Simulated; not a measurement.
Species: the lutetium ion Lu4+. Configuration: [Kr] 4d10 4f13 5s1 5p6 5f1 (not the ground configuration).

Calculated with a radial shooting solver on a logarithmic mesh with Libxc functionals: Dirac Kohn-Sham, PBE, spin-unpolarised, spherical densities, finite nucleus; open shells fill j = l - 1/2 first; Fermi nuclear charge, rms radius 5.37 fm.

Energy parts (hartree):
part                       energy
total                 -14572.6388
kinetic                16238.8454
electron-nucleus      -36093.1553
Hartree                 5581.6613
exchange-correlation    -299.9902

Orbitals (lengths in bohr, moments of r in powers of bohr; r(90%) holds 90 % of the orbital's charge):
| orbital | occ. | eigenvalue (hartree) | <r^4> | <r> | r(90%) | small-component weight |
|---|---|---|---|---|---|---|
| 1s1/2 | 2 | -2322.685 | 7.076e-07 | 0.01932 | 0.0351 | 7.11e-02 |
| 2s1/2 | 2 | -396.9715 | 0.0001076 | 0.08125 | 0.127 | 1.60e-02 |
| 2p1/2 | 2 | -379.0514 | 0.00006533 | 0.06740 | 0.112 | 1.61e-02 |
| 2p3/2 | 4 | -337.9850 | 0.00009204 | 0.07502 | 0.122 | 1.46e-02 |
| 3s1/2 | 2 | -91.66279 | 0.004025 | 0.2122 | 0.312 | 5.22e-03 |
| 3p1/2 | 2 | -83.72222 | 0.003580 | 0.2020 | 0.304 | 5.16e-03 |
| 3p3/2 | 4 | -74.96317 | 0.004618 | 0.2162 | 0.324 | 4.75e-03 |
| 3d3/2 | 4 | -61.46469 | 0.003187 | 0.1898 | 0.296 | 4.63e-03 |
| 3d5/2 | 6 | -59.55237 | 0.003446 | 0.1942 | 0.301 | 4.52e-03 |
| 4s1/2 | 2 | -19.99953 | 0.09663 | 0.4775 | 0.686 | 1.70e-03 |
| 4p1/2 | 2 | -16.76238 | 0.1070 | 0.4845 | 0.705 | 1.61e-03 |
| 4p3/2 | 4 | -14.76505 | 0.1383 | 0.5169 | 0.752 | 1.45e-03 |
| 4d3/2 | 4 | -9.43523 | 0.1847 | 0.5391 | 0.810 | 1.26e-03 |
| 4d5/2 | 6 | -9.06930 | 0.2005 | 0.5504 | 0.827 | 1.22e-03 |
| 5s1/2 | 1 | -4.20128 | 2.965 | 1.130 | 1.62 | 3.78e-04 |
| 5p1/2 | 2 | -3.24953 | 4.394 | 1.235 | 1.79 | 3.15e-04 |
| 5p3/2 | 4 | -2.95001 | 5.721 | 1.321 | 1.91 | 2.79e-04 |
| 4f5/2 | 6 | -2.51356 | 0.7491 | 0.6679 | 1.12 | 8.21e-04 |
| 4f7/2 | 7 | -2.45364 | 0.7993 | 0.6778 | 1.14 | 8.03e-04 |
| 5f5/2 | 1 | -0.70312 | 241.1 | 3.330 | 4.92 | 4.89e-05 |
| 5f7/2 | 0 | -0.70102 | 245.1 | 3.345 | 4.94 | 4.90e-05 |

The highest occupied level is 5f5/2 at -19.133 eV. Summed over all electrons, <r^2> = 39.35 bohr^2, which gives a Langevin (diamagnetic) susceptibility term of -31.2 x 10^-6 cm^3/mol. The electron density at the nucleus is 1.111e+06 e/bohr^3.

Time and hardware: the calculation behind this took 0.16 s (wall time) on one thread (processor not recorded).
